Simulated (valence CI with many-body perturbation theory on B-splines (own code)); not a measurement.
**Forbidden lines of At LXV**

Level of theory: valence CI with perturbative core correlation (CI+MBPT): three valence electrons over a frozen Dirac-Fock core [Ar], a basis of 9 s, 9 p, 10 d, 8 f, 5 g, 3 h, 1 i functions for each j, with the one-electron correlation potential Σ1, the two-electron term Σ2, the three-electron term Σ3, Breit, model QED; selected CI, second order for the rest (own B-spline code, finite nucleus).

No measured spectrum was set against this ion. As an estimate, large intervals hold to a few tenths of a per cent, small ones and those within an open d or f shell to about a per cent. The list stops below the first excitations out of the core. Only levels of the ground parity were solved; by the run's estimate the other parity begins above the list, which can be wrong where configurations are misplaced.

Lines 1 to 12 of 12 in falling wavelength, among levels below 2256500 cm⁻¹, chosen from the decays that carry over 1 % of a level's rate. Wavelengths and rates use the calculated energies. Electric multipoles are in the length gauge, E1 and E2 with the static RPA response of the core. Weak lines are less certain than strong ones. Lines between different terms over intervals too small for the method are left out, as are lines whose strength nearly cancels. The highest levels of a list are the least certain. Branching is blank where the lifetime is uncertain.

Levels are named by their leading jj configuration (3d3/2^4 stands for four electrons in 3d with j = 3/2), which in mixed levels can hold well under half, so a name can repeat and another be missing. Letters in brackets count levels of one name in rising energy.

| λ vac (Å) | Upper | Lower | Type | A (s⁻¹) | Branch % |
| --- | --- | --- | --- | --- | --- |
| 1132 | (3d3/2^2 3d5/2) J=9/2 | (3d3/2^2 3d5/2) J=5/2 [a] | E2 | 3.34e-04 |  |
| 1033 | (3d3/2^2 3d5/2) J=7/2 | (3d3/2^2 3d5/2) J=5/2 [a] | M1 | 9.14e+03 | 60.8 |
| 398.5 | (3d3/2^2 3d5/2) J=5/2 [b] | (3d3/2^2 3d5/2) J=7/2 | M1 | 1.87e+04 | 1.0 |
| 345.2 | (3d3/2^2 3d5/2) J=5/2 [b] | (3d3/2^2 3d5/2) J=3/2 | M1 | 5.03e+04 | 2.8 |
| 287.5 | (3d3/2^2 3d5/2) J=5/2 [b] | (3d3/2^2 3d5/2) J=5/2 [a] | M1 | 2.14e+04 | 1.2 |
| 95.35 | (3d3/2 3d5/2^2) J=7/2 | (3d3/2^2 3d5/2) J=7/2 | M1 | 8.88e+06 | 20.0 |
| 93.80 | (3d3/2^2 3d5/2) J=5/2 [a] | (3d3/2^3) J=3/2 | M1 | 2.64e+07 | 100.0 |
| 88.95 | (3d3/2^2 3d5/2) J=3/2 | (3d3/2^3) J=3/2 | M1 | 2.07e+07 | 100.0 |
| 87.29 | (3d3/2 3d5/2^2) J=7/2 | (3d3/2^2 3d5/2) J=5/2 [a] | M1 | 3.55e+07 | 79.8 |
| 85.99 | (3d3/2^2 3d5/2) J=7/2 | (3d3/2^3) J=3/2 | E2 | 5.88e+03 | 39.1 |
| 85.00 | (3d3/2^2 3d5/2) J=1/2 | (3d3/2^3) J=3/2 | M1 | 7.63e+06 | 99.8 |
| 70.73 | (3d3/2^2 3d5/2) J=5/2 [b] | (3d3/2^3) J=3/2 | M1 | 1.69e+06 | 94.5 |

The run behind this took 41 s of wall time on one thread of Arm Neoverse V1. The host was shared, so the time is rough.
